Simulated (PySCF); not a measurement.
Start geometry of `[SiH3]n1cnnc1` from a GFN2-xTB structure with every atom displaced at random (by about 0.01 Å) (Å):
```
atom  x, y, z in Å
Si1   -1.6157    0.1137   -0.0450
N2     0.1065   -0.0077    0.0109
C3     1.0458    0.8800   -0.4193
N4     2.2910    0.4210   -0.2338
N5     2.1347   -0.8114    0.3126
C6     0.8725   -1.0415    0.4592
H7    -1.8974    1.5648    0.0826
H8    -2.0476   -0.3966   -1.3429
H9    -2.1235   -0.6383    1.1015
H10    0.8244    1.8331   -0.8236
H11    0.4475   -1.9429    0.8822
```

Q: What comes out of this run: PySCF, PBE0-D3(BJ)/def2-SVP geometry optimisation, gas phase?

A: 
```
atom  x, y, z in Å
Si1   -1.6122    0.2500    0.1675
N2     0.1438   -0.0144    0.0081
C3     1.0887    0.8107   -0.5530
N4     2.2664    0.2562   -0.5414
N5     2.1340   -0.9717    0.0329
C6     0.8806   -1.1226    0.3510
H7    -1.8102    1.7148    0.3274
H8    -2.3163   -0.2448   -1.0468
H9    -2.0507   -0.5041    1.3714
H10    0.8614    1.8025   -0.9432
H11    0.4520   -2.0002    0.8345
```

The energy falls by 3.5 kcal/mol over 10 energy and gradient evaluations, the largest force component goes from 0.0423 to 2.3e-04 Eh/bohr, and the atoms move by 0.048 Å rms after alignment. The bond that changes most is Si1–N2 (SiH3 silicon to pyrrole-type nitrogen), which lengthens by 0.056 Å. Bonds longer at the end by more than 0.005 Å: 8 of 11; shorter: 1. Among the angles that change most is H8–Si1–H9, from 114.5° to 110.6°. Rotational constants go from 9258, 2134, 1771 to 9086, 2078, 1726 MHz. The orientation of the end geometry is arbitrary; only internal coordinates are fixed.

The run used 113 basis functions and 72 SCF cycles in all.

Whether it is a minimum is left open (no frequencies).

Timing: the PBE0-D3(BJ)/def2-SVP geometry optimisation behind this (11 atoms in its input) needed 31 s on one thread of Intel Xeon 6975P-C, with a peak memory of 0.48 GiB. The host was shared, so the time is rough.
